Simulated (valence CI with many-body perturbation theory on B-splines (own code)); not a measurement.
# Ra⁷⁴⁺ in brief

Calculated by configuration interaction combined with many-body perturbation theory (CI+MBPT): four valence electrons over a frozen Dirac-Fock core [Ne], a basis of 11 s, 11 p, 9 d, 7 f, 5 g, 2 h, 1 i functions for each j, with the one-electron correlation potential Σ1 (screened to all orders), the two-electron term Σ2, the three-electron term Σ3, Breit, model QED; selected single and double excitations, second order for the rest (own B-spline code, finite nucleus).

No measured spectrum was set against this ion. As an estimate, large intervals hold to a few tenths of a per cent, small ones and those within an open d or f shell to about a per cent.

Levels are named by their leading jj configuration (3d3/2^4 stands for four electrons in 3d with j = 3/2), which in mixed levels can hold well under half, so a name can repeat and another be missing.

Rates and lifetimes use the calculated energies. Strong lines usually hold to 10 to 20 %, long lifetimes can be off by a factor of two.

Question: What is the ground level?

Answer: (3s^2 3p1/2^2) J=0, composition 68 % 3s2 3p2 3P + 32 % 3s2 3p2 1S.

Question: Where does the other parity begin?

Answer: At (3s 3p1/2^2 3p3/2) J=2, 77.02 Ry.

Question: How well does LS coupling describe the low levels?

Answer: Among the lowest 20 levels the leading LS term, summed over configurations, holds 58 % on average. For single configurations the figures are 54 % in LS and 93 % in jj coupling. Terms mix most in the J = 2 level at 113.62 Ry, where the leading one holds 26 %.

Question: What are the static dipole polarisabilities of the lowest levels?

Answer: (3s^2 3p1/2^2) J=0 0.000806 bohr³, of which the core gives 1.98e-05.

Question: Name the longest-lived excited levels whose lifetime is computed, and their main decay.

Answer: (3s^2 3p1/2 3p3/2) J=2 at 61.19 Ry lives 7.63 ns, mostly by E2 to (3s^2 3p1/2^2) J=0; (3s^2 3p1/2 3p3/2) J=1 at 60.38 Ry lives 299 ps, mostly by M1 to (3s^2 3p1/2^2) J=0.

Run time: the calculation behind this needed 3 min of wall time on one thread of Arm Neoverse V2. The host was shared, so the time is rough.
